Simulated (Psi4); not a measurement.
BaCl2, charge +1, doublet, geometry from GFN2-xTB (such geometries of metal compounds can be far from the true shape) (a state made from the parent by changing its charge; the spin is typed, not shown lowest) (core potentials on Ba).

Psi4 was given this input:
```
memory 2 GB

molecule {
1 2
  Ba    0.44228430    0.52411127    0.57675849
  Cl    0.23375230   -0.64466575   -1.88645350
  Cl   -1.69068882   -1.08181843   -0.01345681
}

set basis def2-svp
set reference uks

energy('bhhlyp')
print_variables()
```

Task: Estimate the <S^2> that BHHLYP/def2-SVP (Psi4) returns for this input.

Result: 0.758

Task: Predict the total energy from BHHLYP/def2-SVP.

Result: -945.3651 Eh

Task: What is the computed number of basis functions (BHHLYP/def2-SVP)?

Result: 66

These values belong to the state on which the SCF converged, which isn't shown to be the lowest.
